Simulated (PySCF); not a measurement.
Lowest singlet excitation (eV) of eight silicon and germanium compounds: TDDFT-PBE beside TDDFT-B3LYP, computed with PySCF for isolated molecules in the bases named; differences from unrounded values. The eight are the first of their class met in an unordered collection, after screening for sound electronic states; none was chosen by its value. Each molecule has one DFT geometry for both levels.

```
molecule                                                     basis  TDDFT-B3LYP  TDDFT-PBE  difference
-------------------------------------------------------  ---------  -----------  ---------  ----------
C2H8O3Si, SMILES O(C)C[SiH](O)O                          def2-SVPD         6.71          ?           ?
C₄H₇ClSi, SMILES C#C[Si](C)(C)Cl                         def2-SVPD         5.88       5.73       -0.15
C2H6GeN2, SMILES [NH2][Ge@H]1[CH]=N[CH2]1                def2-SVPD         4.17          ?           ?
Ge(Cl)(SH)3 (ClGeH3S3), SMILES [SH][Ge]([SH])([SH])[Cl]  def2-SVPD         4.63       4.17       -0.46
C₂H₆N₂OSi, SMILES N[Si@@H]1COC=N1                        def2-SVPD         5.40       5.01       -0.39
C2H7NOSi2, SMILES N1C[SiH2]OC=1[SiH3]                    def2-SVPD         5.27       4.98       -0.29
C₃H₅FOSi, SMILES F[Si@H]1C=CCO1                          def2-SVPD         6.38          ?           ?
C₂H₈FNSi, SMILES C[C@H]([SiH2]F)N                        def2-SVPD         5.91       5.05       -0.86
```

**Question.** Some entries are withheld; supply them. (Estimate from the structure and the level; the computed values follow.)

**Answer.** 
- C2H8O3Si, SMILES O(C)C[SiH](O)O, TDDFT-PBE: 5.82
- C2H8O3Si, SMILES O(C)C[SiH](O)O, difference: -0.89
- C₃H₅FOSi, SMILES F[Si@H]1C=CCO1, TDDFT-PBE: 5.55
- C₃H₅FOSi, SMILES F[Si@H]1C=CCO1, difference: -0.83
- C2H6GeN2, SMILES [NH2][Ge@H]1[CH]=N[CH2]1, TDDFT-PBE: 3.93
- C2H6GeN2, SMILES [NH2][Ge@H]1[CH]=N[CH2]1, difference: -0.24

TDDFT-PBE lies below TDDFT-B3LYP in 8 and above it in 0 of the eight; the mean signed difference is -0.51 and the largest -0.89 eV.
